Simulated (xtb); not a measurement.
xtb input (GFN2-xTB):

```bash
xtb mol.xyz --gfn 2 --sp --chrg 2 --uhf 1
```
mol.xyz:
```
5

B      0.75463725     0.20854978     0.04226581
N     -0.50761348    -0.14028287    -0.02843047
H      1.87925560     0.51934666     0.10525356
H     -1.28046013     0.52232676     0.05508646
H     -0.81868737    -1.10244223    -0.17265575
```

Output:

```
-----------------------------------------------------------
     |                   =====================                   |
     |                           x T B                           |
     |                   =====================                   |
     |                         S. Grimme                         |
     |          Mulliken Center for Theoretical Chemistry        |
     |                    University of Bonn                     |
      -----------------------------------------------------------

   xtb is free software: you can redistribute it and/or modify it under
   the terms of the GNU Lesser General Public License as published by
   the Free Software Foundation, either version 3 of the License, or
   (at your option) any later version.

   xtb is distributed in the hope that it will be useful,
   but WITHOUT ANY WARRANTY; without even the implied warranty of
   MERCHANTABILITY or FITNESS FOR A PARTICULAR PURPOSE.  See the
   GNU Lesser General Public License for more details.

   Cite this work as:
   * C. Bannwarth, E. Caldeweyher, S. Ehlert, A. Hansen, P. Pracht,
     J. Seibert, S. Spicher, S. Grimme, WIREs Comput. Mol. Sci., 2020, 11,
     e01493. DOI: 10.1002/wcms.1493

   for GFN2-xTB:
   * C. Bannwarth, S. Ehlert and S. Grimme., J. Chem. Theory Comput., 2019,
     15, 1652-1671. DOI: 10.1021/acs.jctc.8b01176
   for GFN1-xTB:
   * S. Grimme, C. Bannwarth, P. Shushkov, J. Chem. Theory Comput., 2017,
     13, 1989-2009. DOI: 10.1021/acs.jctc.7b00118
   for GFN0-xTB:
   * P. Pracht, E. Caldeweyher, S. Ehlert, S. Grimme, ChemRxiv, 2019, preprint.
     DOI: 10.26434/chemrxiv.8326202.v1
   for GFN-FF:
   * S. Spicher and S. Grimme, Angew. Chem. Int. Ed., 2020, 59, 15665-15673.
     DOI: 10.1002/anie.202004239

   for ALPB and GBSA implicit solvation:
   * S. Ehlert, M. Stahn, S. Spicher, S. Grimme, J. Chem. Theory Comput.,
     2021, 17, 4250-4261. DOI: 10.1021/acs.jctc.1c00471

   for ddCOSMO and CPCM-X implicit solvation:
   * M. Stahn, S. Ehlert, S. Grimme, J. Phys. Chem. A,
     2023, XX, XXXX-XXXX. DOI: 10.1021/acs.jpca.3c04382

   for DFT-D4:
   * E. Caldeweyher, C. Bannwarth and S. Grimme, J. Chem. Phys., 2017,
     147, 034112. DOI: 10.1063/1.4993215
   * E. Caldeweyher, S. Ehlert, A. Hansen, H. Neugebauer, S. Spicher,
     C. Bannwarth and S. Grimme, J. Chem. Phys., 2019, 150, 154122.
     DOI: 10.1063/1.5090222
   * E. Caldeweyher, J.-M. Mewes, S. Ehlert and S. Grimme, Phys. Chem. Chem. Phys.
     2020, 22, 8499-8512. DOI: 10.1039/D0CP00502A

   for sTDA-xTB:
   * S. Grimme and C. Bannwarth, J. Chem. Phys., 2016, 145, 054103.
     DOI: 10.1063/1.4959605

   in the mass-spec context:
   * V. Asgeirsson, C. Bauer and S. Grimme, Chem. Sci., 2017, 8, 4879.
[...]
         1        2.0000           -1.2115516             -32.9680
         2        2.0000           -1.1187672             -30.4432
         3        2.0000           -1.1157105             -30.3600
         4        1.8719           -1.0755188             -29.2664
         5        1.1281           -1.0718749             -29.1672 (HOMO)
         6                         -0.8929831             -24.2993 (LUMO)
         7                         -0.8429071             -22.9367
         8                         -0.5283853             -14.3781
         9                         -0.3339827              -9.0881
        10                         -0.2971977              -8.0872
        11                          0.2405440               6.5455
      -------------------------------------------------------------
                  HL-Gap            0.1788918 Eh            4.8679 eV
             Fermi-level           -1.0280629 Eh          -27.9750 eV

 SCC (total)                   0 d,  0 h,  0 min,  0.005 sec
 SCC setup                      ...        0 min,  0.000 sec (  4.028%)
 Dispersion                     ...        0 min,  0.000 sec (  1.423%)
 classical contributions        ...        0 min,  0.000 sec (  0.633%)
 integral evaluation            ...        0 min,  0.000 sec (  6.948%)
 iterations                     ...        0 min,  0.003 sec ( 69.906%)
 molecular gradient             ...        0 min,  0.001 sec ( 13.720%)
 printout                       ...        0 min,  0.000 sec (  2.948%)

         :::::::::::::::::::::::::::::::::::::::::::::::::::::
         ::                     SUMMARY                     ::
         :::::::::::::::::::::::::::::::::::::::::::::::::::::
         :: total energy              -4.297472430142 Eh    ::
         :: gradient norm              0.122659066529 Eh/a0 ::
         :: HOMO-LUMO gap              4.867892756232 eV    ::
         ::.................................................::
         :: SCC energy                -4.383867135094 Eh    ::
         :: -> isotropic ES            0.549159776515 Eh    ::
         :: -> anisotropic ES         -0.035522440118 Eh    ::
         :: -> anisotropic XC          0.008241994890 Eh    ::
         :: -> dispersion             -0.000484736716 Eh    ::
         :: repulsion energy           0.086394704951 Eh    ::
         :: add. restraining           0.000000000000 Eh    ::
         :: total charge               2.000000000000 e     ::
         :::::::::::::::::::::::::::::::::::::::::::::::::::::

           -------------------------------------------------
          |                Property Printout                |
           -------------------------------------------------

    * Orbital Energies and Occupations

         #    Occupation            Energy/Eh            Energy/eV
      -------------------------------------------------------------
         1        2.0000           -1.2115516             -32.9680
         2        2.0000           -1.1187672             -30.4432
         3        2.0000           -1.1157105             -30.3600
         4        1.8719           -1.0755188             -29.2664
         5        1.1281           -1.0718749             -29.1672 (HOMO)
         6                         -0.8929831             -24.2993 (LUMO)
Note: The following floating-point exceptions are signalling: IEEE_DENORMAL
normal termination of xtb
         7                         -0.8429071             -22.9367
         8                         -0.5283853             -14.3781
         9                         -0.3339827              -9.0881
        10                         -0.2971977              -8.0872
        11                          0.2405440               6.5455
      -------------------------------------------------------------
                  HL-Gap            0.1788918 Eh            4.8679 eV
             Fermi-level           -1.0280629 Eh          -27.9750 eV

     #   Z          covCN         q      C6AA      α(0)
     1   5 B        1.780     0.509    30.176    11.574
     2   7 N        2.560     0.036    20.635     6.746
     3   1 H        0.939     0.517     0.313     0.874
     4   1 H        0.860     0.469     0.372     0.956
     5   1 H        0.860     0.469     0.372     0.956

 Mol. C6AA /au·bohr⁶  :        136.971852
 Mol. C8AA /au·bohr⁸  :       3795.360705
 Mol. α(0) /au        :         21.106076

Wiberg/Mayer (AO) data.
largest (>0.10) Wiberg bond orders for each atom

 ---------------------------------------------------------------------------
     #   Z sym  total        # sym  WBO       # sym  WBO       # sym  WBO
 ---------------------------------------------------------------------------
     1   5 B    2.823 --     2 N    2.157     3 H    0.510
     2   7 N    3.557 --     1 B    2.157     5 H    0.684     4 H    0.684
     3   1 H    0.552 --     1 B    0.510
     4   1 H    0.776 --     2 N    0.684
     5   1 H    0.776 --     2 N    0.684
 ---------------------------------------------------------------------------

Topologies differ in total number of bonds
Writing topology from bond orders to xtbtopo.mol

molecular dipole:
                 x           y           z       tot (Debye)
 q only:        0.667       0.184       0.037
   full:        1.085       0.300       0.061       2.865
molecular quadrupole (traceless):
                xx          xy          yy          xz          yz          zz
 q only:        9.878       3.732      -2.695       0.815       0.726      -7.183
  q+dip:       12.751       4.789      -3.393       1.050       0.963      -9.358
   full:       10.877       3.982      -2.568       0.886       0.916      -8.309

           -------------------------------------------------
          | TOTAL ENERGY               -4.297472430142 Eh   |
          | GRADIENT NORM               0.122659066529 Eh/α |
          | HOMO-LUMO GAP               4.867892756232 eV   |
           -------------------------------------------------

------------------------------------------------------------------------
------------------------------------------------------------------------
 total:
 SCF:
```
